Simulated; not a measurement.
Sg8+, 98 electrons, occupied as [Rn] 5f12. All-electron calculation, Dirac Kohn-Sham, PBE, spin-unpolarised, spherical densities, finite nucleus; open shells fill j = l - 1/2 first; Fermi nuclear charge, rms radius 5.97 fm (estimated from 0.836 A^(1/3) + 0.57 fm). Program: a radial shooting solver on a logarithmic mesh with Libxc functionals.

Spin-orbit splittings of the eigenvalues, e(l+1/2) - e(l-1/2), with zeta = 2 splitting/(2l+1) and mean radii in bohr:

| shell | occ. | splitting (eV) | zeta (eV) | <r> j=l-1/2 | <r> j=l+1/2 |
|---|---|---|---|---|---|
| 2p | 6 | 7970 | 5314 | 0.03523 | 0.04757 |
| 3p | 6 | 1903 | 1268 | 0.1093 | 0.1313 |
| 3d | 10 | 346.8 | 138.7 | 0.1122 | 0.1184 |
| 4p | 6 | 529.9 | 353.3 | 0.2488 | 0.2897 |
| 4d | 10 | 90.35 | 36.14 | 0.2820 | 0.2933 |
| 4f | 14 | 25.94 | 7.411 | 0.2736 | 0.2790 |
| 5p | 6 | 145.1 | 96.76 | 0.5172 | 0.5997 |
| 5d | 10 | 21.31 | 8.526 | 0.6425 | 0.6685 |
| 5f | 12 | 4.053 | 1.158 | 0.8093 | 0.8269 |
| 6p | 6 | 30.13 | 20.09 | 1.120 | 1.308 |
| 6d | 0 | 3.439 | 1.376 | 1.557 | 1.613 |

The calculation behind this took 0.21 s of wall time on one thread (processor not recorded).
